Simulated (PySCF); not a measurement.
Species: C₃H₃BF₂O.
Bonds: C1–C2 (triple), C2–B3, B3–O4, O4–C5, C5–F6, C5–F7. Hydrogens: H8 on C1; H9 on B3; H10 on C5.

Torsions of this conformer, `[CH:1]#[C:2][BH:3][O:4][CH:5]([F:6])[F:7]`: C2–B3–O4–C5 -2°, B3–O4–C5–F6 -104°.

The closed-shell ground state was solved at several levels (PySCF, density fitting, gas phase, non-relativistic). The structure is a single GFN2-xTB conformer in the gas phase; no vibrational or solvent corrections.

| level | basis functions | HOMO (eV) | LUMO (eV) | gap (eV) | dipole (D) |
| --- | --- | --- | --- | --- | --- |
| CAM-B3LYP/def2-SVPD | 173 | -10.27 | -0.90 | 9.37 | 3.13 |
| PBE0/pcSseg-1 | 134 | -8.85 | -1.97 | 6.88 | 3.04 |

Task: What might B3LYP/pcJ-1 (219 basis functions) give for the same quantities?

Result: HOMO -8.59 eV, LUMO -2.16 eV, gap 6.43 eV, dipole 3.03 D.

Task: Over all these levels, which gives the widest orbital gap and which the narrowest?

Result: CAM-B3LYP/def2-SVPD (range-separated hybrid) has the widest, 9.37 eV, and B3LYP/pcJ-1 (global hybrid, 20 % exact exchange) the narrowest, 6.43 eV. Functional and basis both differ between the two, so the spread mixes both effects.

Task: How far do the dipole and the HOMO energy spread over the levels?

Result: The dipole runs from 3.03 to 3.13 D (mean 3.07 D) and the HOMO from -10.27 to -8.59 eV.

Wall time of the runs with 10 atoms in the input: PBE0/pcSseg-1 NMR shielding, 21 s; TDDFT CAM-B3LYP/def2-SVPD, 42 s; B3LYP/pcJ-1 indirect spin-spin coupling, 56 s. They ran on one thread of Arm Neoverse N1. Each time covers all that its run computed. The hosts were shared, so the times are rough.
